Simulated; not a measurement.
A structure relaxed at PBE-D4/def2-SVP, charge 0, singlet:

Cartesian coordinates in Å:
```
Si 1.512 -0.127 -1.605
Si -0.579 2.012 -0.706
Si -1.504 -0.903 -1.344
Si 0.579 -2.012 0.705
Si -1.511 0.126 1.606
Si 1.502 0.904 1.344
C -0.280 0.481 -1.794
C 1.764 -0.607 0.218
C -0.290 1.494 1.101
C -1.196 -1.369 0.474
H 2.479 0.963 -1.997
H 1.758 -1.318 -2.499
H 0.370 3.121 -1.090
H -1.990 2.516 -0.887
H -1.290 -2.102 -2.235
H -2.924 -0.427 -1.529
H 0.815 -3.222 -0.166
H 0.806 -2.416 2.141
H -2.932 0.610 1.453
H -1.298 -0.257 3.050
H 2.470 2.003 0.978
H 1.739 0.530 2.786
H -0.445 0.767 -2.858
H 2.810 -0.966 0.347
H -0.461 2.379 1.754
H -1.905 -2.180 0.755
```

Problem. Give its formula and point group.

Solution. C₄H₁₆Si₆, a cluster cut from zinc blende SiC (hydrogen-capped). Point group Td (tolerance 0.1 Å).

Problem. Summarise the bond lengths by kind (pairs closer than 1.2 times the sum of covalent radii, bridged metal pairs left out).

Solution. 12 × C–Si 1.90 Å; 12 × H–Si 1.51 Å; 4 × C–H 1.11 Å.

The PBE-D4/def2-SVP relaxation behind this (26 atoms in its input) needed 18 s of wall time on 4 threads of Arm Neoverse V1. Launch command: `dft run in.yaml --threads 4 --pin off --events-out ev --progress --plain --max-ram 6963MiB`. The host was shared with other jobs. The program was a development build.
